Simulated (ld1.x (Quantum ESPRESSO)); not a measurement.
Varying the TM potential for Bk

Base potential:

| Item | Value |
| --- | --- |
| Element | Bk (Z = 97) |
| Generator | ld1.x (Quantum ESPRESSO) 7.5 |
| Type | norm-conserving Troullier–Martins (Kleinman–Bylander form) |
| Functional | LDA (PZ) |
| Relativity | scalar-relativistic |
| Frozen core | [Xe] 4f14 5d10 |
| Valence charge | 19 |
| Reference configuration | 5f9 6s2 6p6 6d0 7s0 7p0 (charge +2) |
| Partial waves | 6s (bound): rc 1.60 bohr; 6d (bound, empty): rc 4.00 bohr; 5f (bound): rc 1.45 bohr; 6p (bound): rc 2.40 bohr |
| Local potential | the p channel |
| Core correction | Bessel-smoothed model core, default radius (core density twice the valence density) |

All-electron outer shells of the reference configuration (LDA (PZ), scalar-relativistic, ld1.x):

| shell | level (eV) | outermost node (bohr) | outermost maximum (bohr) |
| --- | --- | --- | --- |
| 5p | -266.40 | 0.37 | 0.64 |
| 5d | -135.51 | 0.39 | 0.71 |
| 6s | -68.97 | 0.70 | 1.21 |
| 6p | -38.11 | 0.80 | 1.47 |
| 5f | -17.86 | 0.39 | 0.89 |
| 7s | -15.32 | 1.57 | 2.97 |
| 6d | -13.37 | 0.96 | 2.17 |
| 7p | -9.77 | 2.00 | 3.91 |

Cutoffs, loose and tight: the cutoffs (Ry, on a coarse ladder) from which the occupation-weighted sum of valence levels, in a spherical-Bessel basis at the reference potential, stays within 10 and 1 mRy of its value at 400 Ry. They do not see the model core or the augmentation charge, which bear on the density cutoff. Test errors are all-electron minus pseudo excitation energies from the reference, over the configurations 5f9 6s2 6p6 6d0 7s2 7p0; 5f9 6s2 6p6 6d0 7s1 7p0; 5f8 6s2 6p6 6d0 7s0 7p0; 5f9 6s2 6p6 6d0 7s0 7p2; 5f9 6s2 6p5 6d0 7s2 7p0; 5f9 6s1 6p6 6d0 7s2 7p0; 5f8 6s2 6p6 6d1 7s2 7p0 (two spin-polarised tests are not counted in the largest error). A dash means not determined; rows that change the core or the reference have their own tests. The largest error is taken over the tests solved by every variant that gives reliable tests at all: 5f8 6s2 6p6 6d1 7s2 7p0; 5f9 6s1 6p6 6d0 7s2 7p0; 5f9 6s2 6p5 6d0 7s2 7p0; 5f9 6s2 6p6 6d0 7s1 7p0; 5f9 6s2 6p6 6d0 7s2 7p0.

Cutoffs are not given where the Bessel-basis levels miss the radial ones by over 6 mRy, ghosts where they miss by over 20 mRy; a channel whose overlap is not positive is not tested.

The default core radius of the base comes out at 0.91 bohr.

| change | outcome | cutoff, loose | cutoff, tight | bound ghosts | largest test error (meV) |
| --- | --- | --- | --- | --- | --- |
| base | generated | 140 Ry | 180 Ry | none | +4651 |
| core correction Bessel-smoothed model core inside 1.54 bohr | generated | 140 Ry | 180 Ry | none | +4678 |
| wave 6d (bound): rc 4.00 bohr becomes 6d (bound): rc 2.44 bohr | generated | 140 Ry | 180 Ry | none | +4651 |
| type ultrasoft; waves now 6s (bound): rc 1.60 bohr; 7s (bound): rc 1.60 bohr; 6p (bound): rcut 2.15, rcutus 2.40 bohr; 7p (bound): rcut 2.15, rcutus 2.40 bohr; 6d (bound): rcut 3.50, rcutus 4.00 bohr; 6d channel at -0.25 Ry: rcut 3.50, rcutus 4.00 bohr; 5f (bound): rcut 1.25, rcutus 1.45 bohr; 5f channel at -0.9 Ry: rcut 1.25, rcutus 1.45 bohr; local potential all-electron potential smoothed inside 3.65 bohr (lloc = -1); augmentation built from norm-conserving waves at rcut, not smoothed further | generated | – | – | not determined | test run stopped at test 2 of 9 (negative rho), 1 before it not solved |
| wave 6s (bound): rc 1.60 bohr becomes 6s (bound): rc 1.44 bohr | generated | 140 Ry | 180 Ry | none | +4806 |
| wave 6p (bound): rc 2.40 bohr becomes 6p (bound): rc 2.18 bohr | generated | 140 Ry | 180 Ry | none | +2036 |

Question: What comes out with this change to the base: wave 5f (bound): rc 1.45 bohr becomes 5f (bound): rc 1.88 bohr?

Answer: outcome: generated; cutoff, loose: 100 Ry; cutoff, tight: 160 Ry; bound ghosts: none; largest test error (meV): +4653.

Time and hardware: 7 timed runs behind this needed 4 to 4.3 s of wall time each (median 4.1 s), on one thread (processor not recorded).
